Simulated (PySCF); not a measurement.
Isomers of C6H10O2S.

All values: PBE0/pcSseg-1 (PySCF) at GFN2-xTB geometries, gas phase, one conformer each.

(1) Rank by the lowest Hirshfeld charge on any atom, lowest value first.
A. `[CH3:1][S:2][C@@H:3]1[CH2:4][CH2:5][CH2:6][C:7](=[O:8])[O:9]1` with C1–S2–C3–C4 -175°, S2–C3–C4–C5 -165°, C3–C4–C5–C6 63°, C4–C5–C6–C7 -50°, C5–C6–C7–O8 -161°
B. `[CH3:1][CH2:2][C@@H:3]1[CH:4]=[CH:5][S:6](=[O:7])(=[O:8])[CH2:9]1` with C1–C2–C3–C4 55°, C2–C3–C4–C5 -111°, C4–C5–S6–O7 107°, C5–S6–C9–C3 14°, C2–C3–C9–S6 106°
C. `[CH2:1]=[C:2]([CH3:3])[C:4](=[CH2:5])[S:6]([CH3:7])(=[O:8])=[O:9]` with C1–C2–C4–C5 -161°, C2–C4–S6–C7 62°
D. `[CH3:1][CH2:2][O:3][C@@H:4]1[CH2:5][C:6](=[O:7])[CH2:8][S:9]1` with C1–C2–O3–C4 78°, C2–O3–C4–C5 -174°, O3–C4–C5–C6 -82°, C4–C5–C6–O7 160°, C5–C6–C8–S9 -7°, C6–C8–S9–C4 25°
E. `[O:1]=[CH:2][C@H:3]1[CH2:4][CH2:5][S@@:6](=[O:7])[CH2:8][CH2:9]1` with O1–C2–C3–C4 -136°, C2–C3–C4–C5 -173°, C3–C4–C5–S6 -67°, C4–C5–S6–O7 -46°, C5–S6–C8–C9 -61°

(2) Rank by the lowest IAO charge on any atom, lowest value first.
A. `[CH3:1][CH2:2][O:3][C@@H:4]1[CH2:5][C:6](=[O:7])[CH2:8][S:9]1` with C1–C2–O3–C4 78°, C2–O3–C4–C5 -174°, O3–C4–C5–C6 -82°, C4–C5–C6–O7 160°, C5–C6–C8–S9 -7°, C6–C8–S9–C4 25°
B. `[O:1]=[CH:2][C@H:3]1[CH2:4][CH2:5][S@@:6](=[O:7])[CH2:8][CH2:9]1` with O1–C2–C3–C4 -136°, C2–C3–C4–C5 -173°, C3–C4–C5–S6 -67°, C4–C5–S6–O7 -46°, C5–S6–C8–C9 -61°
C. `[CH3:1][CH2:2][C@@H:3]1[CH:4]=[CH:5][S:6](=[O:7])(=[O:8])[CH2:9]1` with C1–C2–C3–C4 55°, C2–C3–C4–C5 -111°, C4–C5–S6–O7 107°, C5–S6–C9–C3 14°, C2–C3–C9–S6 106°
D. `[CH3:1][S:2][C@@H:3]1[CH2:4][CH2:5][CH2:6][C:7](=[O:8])[O:9]1` with C1–S2–C3–C4 -175°, S2–C3–C4–C5 -165°, C3–C4–C5–C6 63°, C4–C5–C6–C7 -50°, C5–C6–C7–O8 -161°

(3) Rank by HOMO energy, highest first.
A. `[CH3:1][CH2:2][C@@H:3]1[CH2:4][CH:5]=[CH:6][S:7]1(=[O:8])=[O:9]` with C1–C2–C3–C4 -176°, C2–C3–C4–C5 -141°, C3–C4–C5–C6 14°, C5–C6–S7–O8 101°, C2–C3–S7–C6 143°
B. `[CH3:1][S:2][C@@H:3]1[CH2:4][CH2:5][CH2:6][C:7](=[O:8])[O:9]1` with C1–S2–C3–C4 -175°, S2–C3–C4–C5 -165°, C3–C4–C5–C6 63°, C4–C5–C6–C7 -50°, C5–C6–C7–O8 -161°
C. `[CH2:1]=[C:2]([CH3:3])[C:4](=[CH2:5])[S:6]([CH3:7])(=[O:8])=[O:9]` with C1–C2–C4–C5 -161°, C2–C4–S6–C7 62°
D. `O=S1(=O)[C@H]2CC[C@@H]1CC2`

## Answers

(1) E (-0.350 e), B (-0.329 e), C (-0.311 e), A (-0.275 e), D (-0.231 e).

(2) B (-0.911 e), C (-0.884 e), D (-0.507 e), A (-0.438 e).

(3) B (-6.74 eV), C (-7.47 eV), D (-7.70 eV), A (-8.02 eV).

All values together:

```
                    SMILES  μ (D)  HOMO (eV)  LUMO (eV)  lowest IAO charge (e)  highest IAO charge (e)  lowest Hirshfeld charge (e)  highest Hirshfeld charge (e)
   CC[C@@H]1C=CS(=O)(=O)C1   5.40      -8.00      -0.83             -0.884 (O)              +1.985 (S)                   -0.329 (O)                    +0.516 (S)
      CC[C@H]1C=CCS1(=O)=O   4.44      -8.05      -0.55             -0.888 (O)              +1.953 (S)                   -0.322 (O)                    +0.524 (S)
     CC[C@@H]1CC=CS1(=O)=O   5.15      -8.02      -0.75             -0.886 (O)              +1.962 (S)                   -0.324 (O)                    +0.512 (S)
     C=C(C)C(=C)S(C)(=O)=O   4.93      -7.47      -1.58             -0.894 (O)              +1.986 (S)                   -0.311 (O)                    +0.523 (S)
         C=CCS(=O)(=O)CC=C   4.36      -7.53      -0.75             -0.900 (O)              +1.968 (S)                   -0.325 (O)                    +0.517 (S)
   O=C[C@H]1CC[S@@](=O)CC1   4.60      -6.79      -0.86             -0.911 (O)              +1.069 (S)                   -0.350 (O)                    +0.328 (S)
       CS[C@@H]1CCCC(=O)O1   3.82      -6.74       0.17             -0.507 (C)              +0.521 (C)                   -0.275 (O)                    +0.208 (C)
       CCO[C@@H]1CC(=O)CS1   2.87      -6.83      -0.76             -0.438 (C)              +0.401 (C)                   -0.231 (O)                    +0.173 (C)
O=S1(=O)[C@H]2CC[C@@H]1CC2   5.15      -7.70       0.91             -0.886 (O)              +1.953 (S)                   -0.315 (O)                    +0.512 (S)
```

Conformers: `[CH3:1][CH2:2][C@@H:3]1[CH:4]=[CH:5][S:6](=[O:7])(=[O:8])[CH2:9]1` with C1–C2–C3–C4 55°, C2–C3–C4–C5 -111°, C4–C5–S6–O7 107°, C5–S6–C9–C3 14°, C2–C3–C9–S6 106°; `[CH3:1][CH2:2][C@H:3]1[CH:4]=[CH:5][CH2:6][S:7]1(=[O:8])=[O:9]` with C1–C2–C3–C4 -177°, C2–C3–C4–C5 139°, C4–C5–C6–S7 -21°, C5–C6–S7–O8 143°, C2–C3–S7–C6 -149°; `[CH3:1][CH2:2][C@@H:3]1[CH2:4][CH:5]=[CH:6][S:7]1(=[O:8])=[O:9]` with C1–C2–C3–C4 -176°, C2–C3–C4–C5 -141°, C3–C4–C5–C6 14°, C5–C6–S7–O8 101°, C2–C3–S7–C6 143°; `[CH2:1]=[C:2]([CH3:3])[C:4](=[CH2:5])[S:6]([CH3:7])(=[O:8])=[O:9]` with C1–C2–C4–C5 -161°, C2–C4–S6–C7 62°; `[CH2:1]=[CH:2][CH2:3][S:4](=[O:5])(=[O:6])[CH2:7][CH:8]=[CH2:9]` with C1–C2–C3–S4 -111°, C2–C3–S4–O5 175°, C3–S4–C7–C8 -179°, S4–C7–C8–C9 -106°; `[O:1]=[CH:2][C@H:3]1[CH2:4][CH2:5][S@@:6](=[O:7])[CH2:8][CH2:9]1` with O1–C2–C3–C4 -136°, C2–C3–C4–C5 -173°, C3–C4–C5–S6 -67°, C4–C5–S6–O7 -46°, C5–S6–C8–C9 -61°; `[CH3:1][S:2][C@@H:3]1[CH2:4][CH2:5][CH2:6][C:7](=[O:8])[O:9]1` with C1–S2–C3–C4 -175°, S2–C3–C4–C5 -165°, C3–C4–C5–C6 63°, C4–C5–C6–C7 -50°, C5–C6–C7–O8 -161°; `[CH3:1][CH2:2][O:3][C@@H:4]1[CH2:5][C:6](=[O:7])[CH2:8][S:9]1` with C1–C2–O3–C4 78°, C2–O3–C4–C5 -174°, O3–C4–C5–C6 -82°, C4–C5–C6–O7 160°, C5–C6–C8–S9 -7°, C6–C8–S9–C4 25°.

Time and hardware: 9 timed runs behind this (PBE0/pcSseg-1 NMR shielding; inputs of 19 atoms) took 30 to 73 s of wall time each (median 39 s), on one thread of various Arm Neoverse and Intel Xeon processors (where recorded). Some hosts were shared, so the times are rough.
